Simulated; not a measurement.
Reactions of H7N3Si (`N[SiH](N)N`).

Program: an electronic-structure code. Geometries: PBE0-D4/def2-TZVP. ΔE: electronic, gas phase. CCSD(T)/CBS adds triple-zeta CCSD(T) − MP2 to the extrapolated MP2 energy (def2 sets, frozen cores). This one scheme is used for every species. DFT in def2-TZVPP. Each species was taken in one conformer, which may not be the lowest. Close contacts that the SMILES don't draw, and that count in the energies: S···B 2.13 Å in `CB[SiH](O)S`.

```json
{"reaction": "`N[SiH](N)N` + H₂ → `N[SiH2]N` + NH₃", "B2PLYP (eV)": "0.48", "PBE0-D4 (eV)": "0.48", "MP2/CBS(def2) (eV)": "0.59", "CCSD(T)/CBS(def2) (eV)": "0.52"}
{"reaction": "`N[SiH](N)N` + `CB[SiH](O)S` → `CB[SiH](N)N` + `N[SiH](O)S`", "B2PLYP (eV)": "0.07", "PBE0-D4 (eV)": "0.21", "MP2/CBS(def2) (eV)": "0.18", "CCSD(T)/CBS(def2) (eV)": "0.09"}
{"reaction": "`N[SiH](N)N` + CH₃OH → `CO[SiH](N)N` + NH₃", "B2PLYP (eV)": "-0.52", "PBE0-D4 (eV)": "-0.49", "MP2/CBS(def2) (eV)": "-0.52", "CCSD(T)/CBS(def2) (eV)": "-0.52"}
{"reaction": "`N[SiH](N)N` + `FC1([SiH3])C=C1` → `N[SiH](N)[SiH3]` + `NC1(F)C=C1`", "B2PLYP (eV)": "1.15", "PBE0-D4 (eV)": "0.94", "MP2/CBS(def2) (eV)": "1.28", "CCSD(T)/CBS(def2) (eV)": "1.16"}
{"reaction": "`N[SiH](N)N` + `O[SiH3]` → `N[SiH](N)O[SiH3]` + NH₃", "B2PLYP (eV)": "-0.71", "PBE0-D4 (eV)": "-0.69", "MP2/CBS(def2) (eV)": "-0.72", "CCSD(T)/CBS(def2) (eV)": "-0.73"}
{"reaction": "`N[SiH](N)N` + `C=C[Si](O)(O)O[SiH3]` → `N[SiH](N)O[SiH3]` + `C=C[Si](N)(O)O`", "B2PLYP (eV)": "-0.01", "PBE0-D4 (eV)": "-0.02", "MP2/CBS(def2) (eV)": "-0.02", "CCSD(T)/CBS(def2) (eV)": "-0.01"}
{"reaction": "`N[SiH](N)N` + `NC(F)(F)O[SiH3]` → `N[SiH](N)O[SiH3]` + `NC(N)(F)F`", "B2PLYP (eV)": "-0.82", "PBE0-D4 (eV)": "-0.79", "MP2/CBS(def2) (eV)": "-0.84", "CCSD(T)/CBS(def2) (eV)": "-0.82"}
{"reaction": "`N[SiH](N)N` → `NN` + `N[SiH]`", "B2PLYP (eV)": "4.75", "PBE0-D4 (eV)": "4.77", "MP2/CBS(def2) (eV)": "5.18", "CCSD(T)/CBS(def2) (eV)": "4.88"}
{"reaction": "`N[SiH](N)N` → NH₃ + `N[Si]N`", "B2PLYP (eV)": "1.88", "PBE0-D4 (eV)": "1.98", "MP2/CBS(def2) (eV)": "2.11", "CCSD(T)/CBS(def2) (eV)": "1.97"}
{"reaction": "`N[SiH](N)N` + H₂O → `N[SiH](N)O` + NH₃", "B2PLYP (eV)": "-0.54", "PBE0-D4 (eV)": "-0.48", "MP2/CBS(def2) (eV)": "-0.48", "CCSD(T)/CBS(def2) (eV)": "-0.49"}
```

Largest T1 diagnostic: 0.015, for `N[SiH]`.

Wall-clock times of runs on species here (2 to 15 atoms): PBE0-D4/def2-TZVPP single point (23 runs), 0.05 to 15 s each on 2 to 4 threads, plus one NVIDIA H100 GPU for 4 of the runs; PBE0-D4/def2-TZVP relaxation (23 runs), 0.15 s to 3 min each on 2 to 4 threads, plus one NVIDIA H100 GPU for 4 of the runs; CCSD(T)/def2-TZVPP single point (23 runs), 0.1 s to 3.6 min each on 2 to 4 threads, plus one NVIDIA H100 GPU for 5 of the runs; PBE0-D4/def2-TZVP vibrational analysis (16 runs), 0.15 s to 9.6 min each on 2 to 4 threads. They ran on various AMD EPYC and Arm Neoverse processors (where recorded). Some hosts and some GPUs were shared with other jobs. The program was a development build.
